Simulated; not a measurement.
Task: The mean radii <r> (bohr) of the occupied orbitals of an atom or ion are listed with their occupations. Calculated with a radial shooting solver on a logarithmic mesh with Libxc functionals: Dirac Kohn-Sham, AM05, spin-unpolarised, spherical densities, finite nucleus; Fermi nuclear charge, rms radius of each element as measured or else 0.836 A^(1/3) + 0.57 fm.

| orbital | occ. | <r> |
|---|---|---|
| 1s1/2 | 2 | 0.01261 |
| 2s1/2 | 2 | 0.05205 |
| 2p1/2 | 2 | 0.04178 |
| 2p3/2 | 4 | 0.05271 |
| 3s1/2 | 2 | 0.1359 |
| 3p1/2 | 2 | 0.1271 |
| 3p3/2 | 4 | 0.1467 |
| 3d3/2 | 4 | 0.1261 |
| 3d5/2 | 6 | 0.1318 |
| 4s1/2 | 2 | 0.2938 |
| 4p1/2 | 2 | 0.2910 |
| 4p3/2 | 4 | 0.3290 |
| 4d3/2 | 4 | 0.3235 |
| 4d5/2 | 6 | 0.3346 |
| 4f5/2 | 6 | 0.3190 |
| 4f7/2 | 8 | 0.3243 |
| 5s1/2 | 2 | 0.6018 |
| 5p1/2 | 2 | 0.6216 |
| 5p3/2 | 4 | 0.7023 |
| 5d3/2 | 4 | 0.7743 |
| 5d5/2 | 6 | 0.8024 |
| 6s1/2 | 2 | 1.332 |
| 6p1/2 | 2 | 1.486 |
| 6p3/2 | 4 | 1.746 |
| 5f5/2 | 3.85714 | 1.204 |
| 5f7/2 | 5.14286 | 1.248 |

Name the element and its charge. Open shells, if any, are shared by 2j + 1.

Result: Z = 97, berkelium, charge +2: Bk2+ in [Rn] 5f9. The 1s radius gives Z: for a bare nucleus <r> = (2 gamma + 1)/(2Z) with gamma = sqrt(1 - (Z/c)^2), 0.01244 bohr for Z = 97, and screening makes it slightly larger (0.01261 here). The occupations add up to 95, and the charge is Z minus that.

The calculation behind this needed 0.26 s of wall time on one thread (processor not recorded).
